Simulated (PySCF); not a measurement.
The vertical singlet excitations below were computed for one of the candidates. Method used: TDDFT B3LYP/def2-SVPD, vertical, gas phase, core orbitals frozen in the response in PySCF. Geometries: GFN2-xTB, one conformer each.

| state | E (eV) | f |
| --- | --- | --- |
| S1 | 8.88 | 0.057 |
| S2 | 9.14 | 0.0089 |
| S3 | 9.27 | 0.0024 |
| S4 | 9.38 | 0.012 |
| S5 | 9.45 | 0.017 |
| S6 | 9.50 | 0.0072 |
| S7 | 9.74 | 0.014 |
| S8 | 9.79 | 0.032 |

Triplets computed (Tamm–Dancoff): 8.54, 8.94, 8.97 eV.

Orbital energies (eV): HOMO-3 -10.58, HOMO-2 -10.12, HOMO-1 -9.96, HOMO -9.55, LUMO 0.26, LUMO+1 0.49, LUMO+2 0.85.

Problem. Which structure fits? All have the formula C4H6F4O.
A. `FC(F)(C[C@@H](OC)F)F`
B. `FC[C@H](F)COC(F)F`
C. `C[C@@H](F)[C@@H](F)OC(F)F`
D. `O[C@@H](C(F)F)[C@@H](F)CF`
E. `COC[C@H](F)C(F)(F)F`

Solution. C. Its S1, at 8.88 eV, is the highest among the candidates; the nearest of the others has S1 at 8.22 eV. S1 is HOMO→LUMO (92%). Löwdin shares by element: HOMO carbon 31% or more, oxygen 16%, fluorine 16% or more (atoms not listed hold the other 38%); LUMO hydrogen 35% or more, carbon 26% or more (atoms not listed hold the other 39%). At the same level the other candidates give, for their lowest levels:
- `O[C@@H](C(F)F)[C@@H](F)CF`: 7.39 eV (f 0.009); 8.18 eV (f 0.001); 8.27 eV (f 0.009); 8.58 eV (f 0.017); 8.66 eV (f 0.001); T1 7.07 eV; HOMO -8.48, LUMO 0.11 eV
- `CO[C@@H](F)CC(F)(F)F`: 7.90 eV (f 0.014); 8.55 eV (f 0.014); 8.75 eV (f 0.020); 8.89 eV (f 0.029); 8.91 eV (f 0.004); T1 7.74 eV; HOMO -8.59, LUMO 0.30 eV
- `FC[C@H](F)COC(F)F`: 8.22 eV (f 0.012); 8.39 eV (f 0.011); 8.58 eV (f 0.003); 8.83 eV (f 0.033); 8.88 eV (f 0.012); T1 8.04 eV; HOMO -8.90, LUMO 0.23 eV
- `COC[C@H](F)C(F)(F)F`: 7.12 eV (f 0.026); 7.74 eV (f 0.007); 8.06 eV (f 0.005); 8.07 eV (f 0.003); 8.21 eV (f 0.015); T1 6.95 eV; HOMO -7.89, LUMO 0.25 eV

The values belong to the conformer `[CH3:1][C@@H:2]([F:3])[C@@H:4]([F:5])[O:6][CH:7]([F:8])[F:9]`: C1–C2–C4–F5 44°, C2–C4–O6–C7 171°, C4–O6–C7–F8 95°.

Without π bonds the low states are Rydberg-like; a valence basis with one diffuse set may place them up to an eV too high.

Timing: 5 timed runs behind this (TDDFT B3LYP/def2-SVPD; inputs of 15 atoms) took 44 s to 1.9 min of wall time each (median 92 s), on one thread of Arm Neoverse N1 or Arm Neoverse V1 (where recorded). Some hosts were shared with other jobs, which can slow a run.
